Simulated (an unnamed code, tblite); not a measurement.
Isomers of Mg₉Se₉ (singlet), found by a short tight-binding search and relaxed with PBE-D4/def2-SVP in the unnamed code.

The xTB rows come from tblite. Correlated methods freeze 90 core orbitals; core or outer-core shells of Mg, Se are correlated, in sets that lack core-valence functions. Single mean-field runs in def2-SVP, def2-TZVP are fitted with def2-universal-jkfit.

Other spin states weren't relaxed.

A:

Cartesian coordinates in Å:
```
Mg -0.638 2.063 -2.734
Mg -1.745 -0.474 -1.242
Mg 0.030 -2.813 0.777
Mg -2.788 2.555 -0.734
Mg -0.033 0.117 2.660
Mg -2.628 -1.557 1.639
Mg 2.838 -0.022 0.379
Mg 3.810 -2.213 -1.247
Mg 0.301 2.140 0.230
Se -2.247 1.003 1.302
Se 2.519 -2.749 0.820
Se -3.042 1.123 -2.808
Se 1.882 1.625 2.148
Se 4.780 -0.023 -1.272
Se 0.742 0.223 -1.579
Se -0.767 4.056 -1.091
Se -2.224 -2.860 -0.489
Se -0.791 -2.194 3.240
```

B:

```xyz
18

Mg   -0.407   -1.056   -3.029
Mg    2.286   -0.146   -1.399
Mg   -1.007   -2.065    0.019
Mg    1.029    0.248    1.353
Mg    1.255   -3.156   -1.870
Mg   -0.748    2.886    2.121
Mg    0.886    3.169   -0.175
Mg   -2.208    0.192    3.102
Mg   -2.856    0.677    0.278
Se   -3.038   -1.595    1.451
Se    2.074   -1.433   -3.577
Se    1.588   -2.188    0.508
Se   -0.637    0.700   -1.085
Se   -3.284    2.355    2.110
Se   -1.273   -3.313   -2.231
Se    3.317    1.371    0.477
Se    2.870    2.470   -1.680
Se    0.153    0.886    3.629
```

C:

```xyz
18

Mg   -1.039   -2.539    0.560
Mg    1.479    0.087   -1.252
Mg    0.052   -2.544   -2.471
Mg   -0.254    2.913    1.280
Mg   -2.596    0.526    0.712
Mg   -0.996    2.330   -1.789
Mg    2.333    1.297    1.569
Mg   -0.282   -0.397    3.002
Mg    0.056    0.994   -4.026
Se   -2.533    3.035    0.236
Se    1.615    2.657   -0.524
Se    2.921   -1.031    0.701
Se   -0.785   -4.368   -1.105
Se    1.724   -0.962   -3.611
Se    1.285   -2.206    2.048
Se   -2.564   -1.311    2.433
Se    0.709    1.911    3.421
Se   -1.125   -0.392   -1.184
```

D:

```
atom   x (Å)   y (Å)   z (Å)
 Mg1  -2.760  -2.218   0.626
 Mg2   2.160  -0.878   0.616
 Mg3   0.820   2.482   0.642
 Mg4  -2.192   1.109  -0.774
 Mg5  -0.582  -1.133  -1.777
 Mg6   1.667   0.999  -2.442
 Mg7   1.070  -0.179   3.126
 Mg8  -0.293   3.383  -2.027
 Mg9  -0.179  -3.108   2.133
Se10   2.136  -2.465   2.779
Se11  -2.344  -4.198   1.985
Se12  -0.819   1.157  -3.207
Se13  -3.201  -1.149  -1.582
Se14   2.636   1.399   2.012
Se15  -1.585   3.407   0.168
Se16   2.175   3.278  -1.505
Se17  -0.690  -0.421   1.091
Se18   1.979  -1.467  -1.865
```

Q: Estimate their order by electronic energy at PBE0-D4/def2-TZVP, counted from the lowest.

A: D (0.0) < A (10.6) < B (192.8) < C (204.1), in kJ/mol.

Q: Do the other levels pick the same lowest one?

A: Not GFN1-xTB, HF/STO-3G, HF/def2-SVP. Energies above each level's lowest (kJ/mol):

```
             level     A      B      C     D
          GFN1-xTB   0.0   69.1    3.4  36.5
         HF/STO-3G   0.0  434.7  397.1  47.9
       HF/def2-SVP   0.0  252.7  233.7   3.6
   PBE-D4/def2-SVP  25.7  186.9  193.5   0.0
  PBE-D4/def2-TZVP  13.0  178.4  188.2   0.0
  BLYP-D4/def2-SVP  15.8  197.2  181.6   0.0
r2SCAN-D4/def2-SVP  18.2  220.0  226.2   0.0
  PBE0-D4/def2-SVP  23.1  201.5  210.4   0.0
 PBE0-D4/def2-TZVP  10.6  192.8  204.1   0.0
  RPA@PBE/def2-SVP  16.5  190.9  191.5   0.0
      MP2/def2-SVP  18.2  225.9  231.8   0.0
```
Point groups (tolerance 0.1 Å): A not assigned, B not assigned, C not assigned, D not assigned. Lower isomers may exist. From def2-SVP to def2-TZVP the PBE0 values move by up to 12.5 kJ/mol, so results in the small set are rough.

Timing (inputs of 18 atoms), wall time on AMD EPYC 7R13: BLYP-D4/def2-SVP single point in the unnamed code (4 runs), 6 to 8 s each on one NVIDIA H100 GPU, with 2 threads; r2SCAN-D4/def2-SVP single point in the unnamed code (4 runs), 6.5 to 9 s each on one NVIDIA H100 GPU, with 2 threads; PBE-D4/def2-TZVP single point in the unnamed code (4 runs), 8 to 40 s each on one NVIDIA H100 GPU, with 2 threads; MP2/def2-SVP single point in the unnamed code (4 runs), 8 to 16 s each on one NVIDIA H100 GPU, with 2 threads; PBE0-D4/def2-TZVP single point in the unnamed code (4 runs), 13 to 20 s each on one NVIDIA H100 GPU, with 2 threads. Each time covers all that its run computed. The hosts and some GPUs were shared with other jobs. The unnamed code was a development build.
